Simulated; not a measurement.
The gradient vanishes at this geometry of Ti(OH)3 (point group C2v).

```xyz
7

Ti     0.0863    -0.0837     0.0606
O      1.7376    -0.4425    -0.6210
H      2.2808    -0.2001    -1.3832
O     -0.3089    -0.9341     1.6233
H     -1.0401    -0.9941     2.2532
O     -1.0700     1.0286    -0.7476
H     -1.6859     1.6261    -1.1851
```
Charge 0, spin multiplicity 2.

Q: Is this stationary point a minimum or a saddle point for PBE/def2-TZVP, unrestricted as run? Give the evidence from the Hessian.

A: Minimum. Harmonic wavenumbers (cm⁻¹): 86, 95, 166, 190, 301, 318, 325, 346, 361, 656, 762, 774, 3799, 3802, 3843. No other multiplicity that converged ends lower. At this point <S²> = 0.75.
